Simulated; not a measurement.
The numbers below are computed, except where a source is named.
Species: Md III. Configuration: [Xe] 4f14 5d10 5f13.5 6s1.5 6p6 (fractional occupations, a model configuration).

Code: a radial shooting solver on a logarithmic mesh with Libxc functionals. Model: scalar-relativistic Kohn-Sham, AM05, spin-unpolarised, spherical densities, finite nucleus; Fermi nuclear charge, rms radius 5.89 fm (estimated from 0.836 A^(1/3) + 0.57 fm).

Energy parts (hartree):
part                       energy
total                 -35590.6361
kinetic                43714.2402
electron-nucleus      -91790.8207
Hartree                13030.7599
exchange-correlation    -544.8155

Orbitals (lengths in bohr, moments of r in powers of bohr):
\begin{tabular}{lrrrr}
orbital & occ. & eigenvalue (hartree) & <r^4> & <r> \\ \hline
1s & 2 & -5370.033 & 1.173e-07 & 0.01181 \\
2s & 2 & -1042.450 & 0.00001527 & 0.04953 \\
2p & 6 & -834.4073 & 0.00001548 & 0.04752 \\
3s & 2 & -271.1144 & 0.0005373 & 0.1282 \\
3p & 6 & -214.5658 & 0.0006944 & 0.1346 \\
3d & 10 & -172.3617 & 0.0005442 & 0.1231 \\
4s & 2 & -72.94643 & 0.01037 & 0.2749 \\
4p & 6 & -54.54595 & 0.01521 & 0.3005 \\
4d & 10 & -38.47252 & 0.01863 & 0.3103 \\
4f & 14 & -22.30786 & 0.01867 & 0.2995 \\
5s & 2 & -17.19424 & 0.1665 & 0.5559 \\
5p & 6 & -11.25881 & 0.2862 & 0.6322 \\
5d & 10 & -5.72856 & 0.5522 & 0.7301 \\
6s & 1.5 & -2.82409 & 4.139 & 1.230 \\
6p & 6 & -1.48325 & 11.79 & 1.572 \\
5f & 13.5 & -0.74117 & 4.728 & 1.081 \\
\end{tabular}

The highest occupied level is 5f at -20.168 eV. Summed over all electrons, <r^2> = 51.93 bohr^2, which gives a Langevin (diamagnetic) susceptibility term of -41.1 x 10^-6 cm^3/mol. The density falls to 0.001 e/bohr^3 at r = 3.46 bohr. The electron density at the nucleus is 1.491e+07 e/bohr^3 (large components only).

The run behind this took 0.18 s of wall time on one thread (processor not recorded).
